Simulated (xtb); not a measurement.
dimethyl selenide (C2H6Se), singlet, at a GFN2-xTB geometry, atoms displaced at random by about 0.06 Å a coordinate; GFN2-xTB (xtb 6.7.1).

Starting point, a job that works:

The xtb input:
```
$ xtb mol.xyz --gfn 2 --chrg 0 --uhf 0 --ohess --json

# file mol.xyz
9

C      1.33780581    -0.41557855     0.79631854
Se     0.07011061     0.15416424    -0.33818896
C     -1.51655985    -0.26888869     0.66820019
H      1.34905117    -1.38608350     1.09857676
H      2.23049748    -0.18235392     0.33507165
H      1.37520693     0.28329781     1.65650029
H     -1.39984738    -1.40921090     0.94005732
H     -2.41324654    -0.03784841     0.26561936
H     -1.42948038     0.45607366     1.58114637
```

It converges to -10.49858 Eh.

Edit:
```diff
-$ xtb mol.xyz --gfn 2 --chrg 0 --uhf 0 --ohess --json
+$ xtb mol.xyz --gfn 2 --chrg 0 --uhf 0 --ohess --gnf2 --json
```

Problem. Predict the outcome of the edited job.

Solution. An option is misspelt. The program ignores the option; the run is otherwise unchanged.

Edit:
```diff
-$ xtb mol.xyz --gfn 2 --chrg 0 --uhf 0 --ohess --json
+$ xtb mol.xyz --gfn 3 --chrg 0 --uhf 0 --ohess --json
```

Problem. Predict the outcome of the edited job.

Solution. --gfn 3 names no method. The program accepts it and gives the same energy as the correct input, -10.49858 Eh, so here the slip does no harm.

Edit:
```diff
-$ xtb mol.xyz --gfn 2 --chrg 0 --uhf 0 --ohess --json
+$ xtb mol.xyz --gfn 2 --chrg 0 --uhf 0 --ohess --alpb waer --json
```

Problem. What does the program do after this edit?

Solution. The solvent name is misspelt. The program stops before any SCF cycle: `-1- solv_model_loadInternalParam: solvent: 'waer' is not parametrized`.
